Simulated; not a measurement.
All-electron atom: the lanthanum ion La4+ in [Kr] 4d10 5s2 5p5 (the NIST ground configuration). Method: scalar-relativistic Kohn-Sham, SCAN, spin-polarised, spherical densities, finite nucleus; open shells are filled with parallel spins first (spin-orbit coupling, left out, can overturn this in heavy ions); meta-GGA in the generalised Kohn-Sham scheme; Fermi nuclear charge, rms radius 4.855 fm; computed with a radial shooting solver on a logarithmic mesh with Libxc functionals.

Normalised radial functions P(r) = r R(r), r in bohr:

```
   r/bohr * 4d down, o 5s down (the largest magnitude, 1.27, reaches the edge; | marks zero, & curves that meet)
0.0008839                             *o
 0.001013                             *o
  0.00117                             *o
  0.00134                             *o
 0.001535                             *o
 0.001773                             *o
 0.002031                             *o
 0.002327                             *o
 0.002666                             * o
 0.003079                             * o
 0.003528                             * o
 0.004042                             * o
 0.004668                             * o
 0.005348                             * o
 0.006127                             *  o
 0.007075                             *  o
 0.008106                             *  o
 0.009287                             *  o
  0.01064                             *  o
  0.01229                             *  o
  0.01408                             *  o
  0.01613                             *  o
  0.01863                             *  o
  0.02134                             * o
  0.02445                             |&
  0.02824                             |&
  0.03235                             o*
  0.03706                            o| *
  0.04246                           o | *
  0.04904                         o   |  *
  0.05618                         o   |   *
  0.06437                        o    |    *
  0.07434                        o    |      *
  0.08517                        o    |        *
  0.09758                          o  |         *
   0.1127                            o|           *
   0.1291                             |o            *
   0.1479                             |   o          *
   0.1695                             |     o        *
   0.1957                             |      o      *
   0.2242                             |      o    *
   0.2569                             |     o *
   0.2967                             |  &
   0.3399                         * o |
   0.3894                   *   o     |
   0.4497            *      o         |
   0.5152      *           o          |
   0.5903   *               o         |
   0.6763  *                    o     |
    0.781   *                         |o
   0.8948       *                     |       o
    1.025           *                 |             o
    1.184                *            |                  o
    1.356                    *        |                    o
    1.554                       *     |                   o
    1.795                          *  |                o
    2.056                           * |            o
    2.356                            *|        o
    2.699                             *    o
    3.117                             *  o
    3.571                             *o
    4.091                             &
    4.725                             &
    5.413                             &
```

4d down: eigenvalue -142.99 eV, 1 radial node at r = 0.316 bohr, <r> = 0.766 bohr, 90 % of the charge inside 1.15 bohr. 5s down: eigenvalue -74.877 eV, 4 radial nodes at r = 0.0309, 0.122, 0.323, 0.772 bohr, <r> = 1.52 bohr, 90 % of the charge inside 2.17 bohr.

The calculation behind this took 0.3 s of wall time on one thread (processor not recorded).
